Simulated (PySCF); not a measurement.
The same groups moved round the core (butadiene methoxy). All species are isolated molecules in the gas phase. One relaxed conformer stands for each flexible species; it need not be the lowest. Strings in code marks are SMILES.

Calculation: PySCF 2.14.0 with B3LYP-D3(BJ)/def2-TZVP. B3LYP has the VWN-RPA correlation part, as in Gaussian. Excitations are Tamm–Dancoff values on a coarser integration grid. The basis has no diffuse functions, so Rydberg states are missing or too high.

| species | LUMO (eV) | brightest of the four lowest singlets (TDA) (eV) | HOMO–LUMO gap (eV) |
|---|---|---|---|
| `C=CC(=C)OC` (C–C–C–O torsion 0°, C–C–O–C torsion 0°) | ? | ? | 5.43 |
| `C=C/C=C/OC` (C–C–C–C torsion -180°, C–C–O–C torsion 0°) | -0.50 | 5.88 | 5.35 |
| `C(/C=C\OC)=C` (C–C–C–C torsion -180°, C–C–O–C torsion 180°) | -0.67 | 5.51 | 5.08 |

**Question.** Fill in the missing entries.

**Answer.** 
- `C=CC(=C)OC` (C–C–C–O torsion 0°, C–C–O–C torsion 0°), LUMO (eV): -0.83
- `C=CC(=C)OC` (C–C–C–O torsion 0°, C–C–O–C torsion 0°), brightest of the four lowest singlets (TDA) (eV): 6.68
